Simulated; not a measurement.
Cost and result up the ladder for Nb(NHMe)4 (C4H16N4Nb) (25 atoms). Charge 0, multiplicity 2. Geometry: r2SCAN-D4/def2-SVP.

Cartesian coordinates in Å:
```
Nb 0.0003 -0.0001 -0.0004
N -1.6979 -0.8287 -0.6466
C -1.9010 -2.1540 -1.2044
H -2.5062 -0.2298 -0.8387
H -2.0302 -2.1513 -2.3053
H -1.0273 -2.7904 -0.9832
H -2.7852 -2.6609 -0.7708
N 1.1410 0.7240 -1.4709
C 1.0111 1.9863 -2.1769
H 1.7659 0.0908 -1.9782
H 0.5840 1.8781 -3.1941
H 0.3423 2.6610 -1.6158
H 1.9812 2.5104 -2.2818
N 1.1217 -1.3803 0.9084
C 0.6921 -2.4805 1.7532
H 2.1282 -1.2208 1.0096
H 0.8705 -2.3006 2.8324
H -0.3915 -2.6465 1.6282
H 1.1948 -3.4321 1.4911
N -0.5643 1.4849 1.2098
C 0.1974 2.6483 1.6281
H -1.3863 1.3592 1.8075
H 0.5783 2.5730 2.6664
H 1.0743 2.7770 0.9709
H -0.3933 3.5829 1.5617
```

The program on 4 threads of Arm Neoverse V2 on a shared host. Times are rough, and most runs start from the orbitals of an earlier one. PBE0-D4/def2-TZVP serves as the yardstick here, not as an exact answer. Differences are given only for rows in sets of like size (and for xTB, whose basis is part of the method), since another set adds its own error. Binding counts from free atoms at the same level (Nb sextet, N quartet, C triplet, H doublet; other spins of the atoms weren't run), without zero-point energy or a counterpoise term.

In the def2 sets Nb takes a core potential; there is no spin–orbit coupling. Correlated methods freeze 8 core orbitals; core or outer-core shells of Nb are correlated, in sets that lack core-valence functions. The rows differ in basis, and correlated rows in double-zeta sets carry the largest basis error. No other spin state of charge 0 was run.

Correlated methods converge slowly with the basis, most of all in double-zeta sets.

| level | functions | wall time | binding energy per atom (eV) | difference from PBE0-D4/def2-TZVP (eV) |
| --- | --- | --- | --- | --- |
| PBE-D4/def2-SVP | 223 | 7 s | 4.04 | – |
| MP2/def2-SVP | 223 | 11 s | 3.73 | – |
| PBE-D4/def2-TZVP | 384 | 13 s | 4.01 | 0.10 |
| PBE0-D4/def2-SVP | 223 | 14 s | 3.95 | – |
| r2SCAN-D4/def2-TZVP (with forces) | 384 | 25 s | 3.89 | -0.02 |
| PBE0-D4/def2-TZVP | 384 | 28 s | 3.91 | 0.00 |
| HF/def2-TZVP | 384 | 34 s | 2.68 | -1.22 |
| BHLYP-D4/def2-TZVP | 384 | 41 s | 3.79 | -0.12 |
